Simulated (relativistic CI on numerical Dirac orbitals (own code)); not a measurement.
# No76+: sensitivity of the levels to the model

Base calculation: Dirac-Coulomb-Breit CI, orbitals from a KLI potential per configuration, model QED, unscaled Slater integrals.

Configurations in the expansion (outside the closed core [Ne]): 3s²3p⁶3d⁸, 3s²3p⁵3d⁹, 3s²3p⁴3d¹⁰, 3s3p⁶3d⁹, 3p⁶3d¹⁰, 3s3p⁵3d¹⁰, 3s²3p⁶3d⁷4s, 3s²3p⁶3d⁷4p, 3s²3p⁴3d⁹4s, 3s²3p⁶3d⁷4d, 3s²3p⁵3d⁸4s, 3s²3p⁶3d⁷4f, 3s²3p⁴3d⁹4p, 3s²3p⁶3d⁶4s², 3s²3p⁴3d⁹4d, 3s²3p⁵3d⁸4p. Levels of other configurations are missing.

The lowest level and the first level of each name with at least 55 % of one term (blank where a level has no safe partner in the second run):

```tsv
Level	Base (eV)	Shift (eV)
3s²3p⁶3d⁸ ³F4	0.00	0.00
3s²3p⁶3d⁸ ¹S0	47.08	+0.22
3s²3p⁶3d⁸ ³F3	307.67	-0.13
3s²3p⁶3d⁸ ¹G4	328.40	-0.12
3s²3p⁶3d⁸ ³P1	331.82	-0.05
3s²3p⁶3d⁸ ³F2	626.20	-0.12
3s²3p⁶3d⁸ ³P0	664.13	-0.04
3s²3p⁵3d⁹ ³F°4	870.61	+0.14
3s²3p⁵3d⁹ ³D°3	910.53	+0.86
3s²3p⁵3d⁹ ¹P°1	927.79	+1.69
3s²3p⁵3d⁹ ³P°0	1213.96	+0.83
3s²3p⁴3d¹⁰ ³P2	1791.60	+0.54
3s²3p⁴3d¹⁰ ¹S0	1823.91	+0.69
3s²3p⁵3d⁹ ³F°2	2807.53	+0.43
3s3p⁶3d⁹ ³D3	2924.31	
3s3p⁶3d⁹ ³D1	3237.37	
3s²3p⁴3d¹⁰ ³P1	3413.88	-0.28
3s²3p⁴3d¹⁰ ¹D2	3435.09	-8.67
3s²3p⁶3d⁷4s ⁵F4	3791.97	
3s3p⁵3d¹⁰ ³P°2	3796.92	
3s²3p⁶3d⁷4s ³H6	3811.95	
3s²3p⁶3d⁷4s ¹H5	3815.48
```

At this charge energies of transitions that change n are usually good to better than 1 %, and those within a shell (Δn = 0) to a few per cent.

(1) One thing was changed in a second run, which moved the levels as shown. Which?
A. non-relativistic limit
B. QED terms removed
C. only the first 3 configurations
D. Breit term removed

## Answers

(1) C. Only the first 3 configurations. With fewer configurations the levels that remain lose their mixing partners.

LS names give the leading component of a level, which can be under half, so a name can repeat, a term be missing and a line seem to break the LS rules.

Cost: of two timed runs behind this, the shorter took 0.12 s of wall time and the longer 1.2 s, on one thread (processor not recorded).
